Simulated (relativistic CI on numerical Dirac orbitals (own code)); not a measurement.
## Sensitivity of the levels of Pa⁵⁸⁺ to α and to the nuclear radius

Computed by Dirac-Coulomb-Breit CI, separate exchange-only KLI orbitals for each configuration, derivatives by finite differences, unscaled Slater integrals, QED left out (own radial code, finite nucleus).

Configuration list (outside the closed core [Ar] 3d10): 4s²4p³, 4s4p⁴, 4s²4p²4d, 4p⁵, 4s²4p4d², 4s²4p²4f, 4s4p³4d, 4s²4p4f². Levels of other configurations are missing.

With x = (α/α₀)² − 1 an excitation energy changes as ω = ω₀ + qx; K = 2q/ω₀ is the relative enhancement. Terms are leading LS components, so labels can repeat. The field-shift factor is F = δν/δ⟨r²⟩ for the transition from the lowest level.

Lowest level 4s²4p³ ²P°3/2.

```
          Level  ω₀ (cm⁻¹)   q (cm⁻¹)  F (GHz/fm²)
 4s²4p²4d ²D3/2    1772896     107500         59.2
  4s²4p³ ⁴S°3/2    2278678  3.229e+06        -1460
  4s²4p³ ²D°5/2    2337547  3.224e+06        -1460
 4s²4p²4d ²D5/2    2340087     636000         44.1
  4s²4p³ ²P°1/2    2414104   3.23e+06        -1460
    4s4p⁴ ⁴P5/2    3500997  3.529e+06       -12500
    4s4p⁴ ²S1/2    3678362  3.543e+06       -12200
    4s4p⁴ ²P3/2    3695538  3.521e+06       -11600
 4s²4p²4d ⁴F5/2    4043513  3.331e+06        -1380
 4s²4p²4d ⁴D1/2    4052774  3.336e+06        -1400
 4s²4p²4d ⁴F3/2    4054527  3.341e+06        -1570
 4s²4p²4d ²G7/2    4106241  3.331e+06        -1360
4s²4p²4f ²F°5/2    4252030     657000         29.9
```

At this charge energies of transitions that change n are usually good to better than 1 %, and those within a shell (Δn = 0) to a few per cent.

Task: Which transition from the lowest level has the largest |K|?

Result: 4s²4p³ ⁴S°3/2 at 2278678 cm⁻¹, K = 2.83.
